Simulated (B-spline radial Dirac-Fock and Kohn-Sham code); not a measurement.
## Scattering functions of No⁸⁺

System: No⁸⁺, [Rn] 5f8.

The computed values come from an atomic code on a B-spline grid: relativistic Hartree-Fock (Dirac-Fock) wave functions, averaged over the configuration. f₀ is the Fourier transform of the spherical electron density, S the Waller-Hartree incoherent function, and s = sin θ/λ. The electron scattering factor follows from the Mott-Bethe formula f_e = 0.023934 Å⁻¹·(Z − f₀)/s².

```tsv
s (Å⁻¹)	f₀	S	f_e (Å)
0	94.000	0.000	–
0.05	93.379	0.599	82.533
0.06	93.109	0.854	59.107
0.07	92.793	1.149	44.970
0.09	92.028	1.847	29.467
0.11	91.094	2.668	21.572
0.14	89.412	4.071	15.372
0.16	88.127	5.082	12.971
0.2	85.245	7.190	10.025
0.24	82.072	9.315	8.281
0.3	77.065	12.417	6.631
0.36	72.098	15.391	5.522
0.44	65.956	19.151	4.456
0.54	59.357	23.425	3.500
0.65	53.407	27.584	2.753
0.8	46.930	32.705	2.059
0.97	41.123	37.969	1.549
1.18	35.459	43.702	1.144
1.44	29.916	49.595	0.832
1.76	24.444	55.055	0.599
2.14	19.517	60.054	0.431
2.6	15.712	65.183	0.306
3.17	13.128	70.537	0.212
```

f₀ starts at the number of electrons, 94, and has fallen to half at s ≈ 0.80 Å⁻¹. The sum of ⟨r²⟩ over the electrons is 34.00 bohr². For an ion f_e diverges as s goes to zero, because of the net charge.
